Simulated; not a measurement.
Consider the substitution at a C–N bond: `CNB(F)[SiH2]Cl` + `B[SiH](O)F` → `B[SiH](F)OC` + `NB(F)[SiH2]Cl`.

Isolated molecules relaxed with PBE0-D4/def2-TZVP; ΔE leaves out vibrations. CCSD(T)/CBS adds triple-zeta CCSD(T) − MP2 to the extrapolated MP2 energy (def2 sets, frozen cores). Functionals use def2-TZVPP. One conformer a species, not always the lowest.

```json
{"species": "`CNB(F)[SiH2]Cl`", "PBE0 energy (Eh)": "-970.59881"}
{"species": "`B[SiH](O)F`", "PBE0 energy (Eh)": "-491.64530"}
{"species": "`B[SiH](F)OC`", "PBE0 energy (Eh)": "-530.90448"}
{"species": "`NB(F)[SiH2]Cl`", "PBE0 energy (Eh)": "-931.33041"}
```

**Question.** Work out ΔE.

**Answer.** ΔE = (-530.90448) + (-931.33041) − (-970.59881) − (-491.64530) = 0.00922 Eh = +24.2 kJ/mol. CCSD(T)/CBS gives +25.3 kJ/mol.

Largest T1 diagnostic among the species: 0.012.

In def2-TZVPP, CCSD(T) changes the Hartree–Fock value by +11.0 kJ/mol (the triples alone add +1.3 kJ/mol) and MP2 changes it by +13.6 kJ/mol.

Wall-clock times of runs on species here: PBE0-D4/def2-TZVP vibrational analysis (2 runs), 92 s to 2 min each. They ran on 2 to 4 threads of Arm Neoverse V1 (where recorded). Some shared hosts; development build.
